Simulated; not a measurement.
The structure below was handed to an optimiser as a first guess. H2Sb (intended: SMILES [SbH2]), every atom displaced at random, sigma 0.30 A.

```xyz
3

Sb    -0.3707     1.4512    -0.2092
H     -1.3286    -0.8470     0.1103
H      1.6993    -0.6042     0.0989
```
Charge 0, spin multiplicity 2.

Level of theory: frozen-core MP2/def2-TZVP with def2 ECPs, unrestricted as run.

After 10 energy evaluations the energy has fallen by 92.9 kcal/mol and the intended bonds are there. Against the start: Newly counted as bonds: Sb1–H2 (2.51 → 1.69 Å), Sb1–H3 (2.93 → 1.69 Å). The end point (C2v): minimum.

Final geometry:
```xyz
3

Sb    -0.0733     0.7832    -0.1119
H     -1.1578    -0.5024     0.0626
H      1.2311    -0.2808     0.0493
```

At the end point <S²> of the reference = 0.77. Spin–orbit coupling is left out, which matters for heavy atoms. Bonds are judged by distance (1.2 times the sum of covalent radii, 1.32 for bridging hydrogen, 1.5 where pieces are held stiffly; atoms across a flat four-ring of two O, N, S or halogen bridges, and doubly bridged s-block atoms, are not joined).
